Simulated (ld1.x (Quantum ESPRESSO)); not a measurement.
# Pseudopotential generation for silver (Ag): PAW, BP86, scalar-relativistic.

ld1.x (Quantum ESPRESSO) 7.5 input, shortened:

```
&input
   title='Ag', zed=47., rel=1, dft='BP', iswitch=3,
   config='[Kr] 4d9 5s2 5p0'
 /
 &inputp
   pseudotype=3, lpaw=.true., tm=.true., lloc=-1, rcloc=0.95,
   nlcc=.true., new_core_ps=.true.,
   which_augfun='BESSEL', rmatch_augfun=0.90
 /
6
4S  1  0   2.00   0.00  1.20  1.20  0.0
5S  2  0   2.00   0.00  1.20  1.20  0.0
4P  2  1   6.00   0.00  1.35  1.35  0.0
5P  3  1   0.00   0.00  1.35  1.35  0.0
4D  3  2   9.00   0.00  1.10  1.30  0.0
4D  3  2   0.00   1.65  1.10  1.30  0.0
 &test
   configts(1)='4s2 4p6 4d9 5s2 5p0'
 /
```

All-electron outer shells of the reference configuration (BP86, scalar-relativistic, ld1.x):

```csv
shell,level (eV),outermost node (bohr),outermost maximum (bohr)
3p,-562.24,0.15,0.32
3d,-363.21,–,0.27
4s,-99.34,0.44,0.82
4p,-62.67,0.44,0.87
4d,-10.83,0.43,1.03
5s,-5.74,1.10,2.40
5p,-1.32,1.24,3.36
```

Does the generator finish with these settings?

No. ld1.x (Quantum ESPRESSO) 7.5 stopped with "invmat: error in DGETRF": a PAW channel has rcut = rcutus, so it is not pseudised and its block of the matrix B = ⟨φ|χ⟩ is zero.

Run time: the calculation behind this lasted 0.15 s of wall time on one thread (processor not recorded).
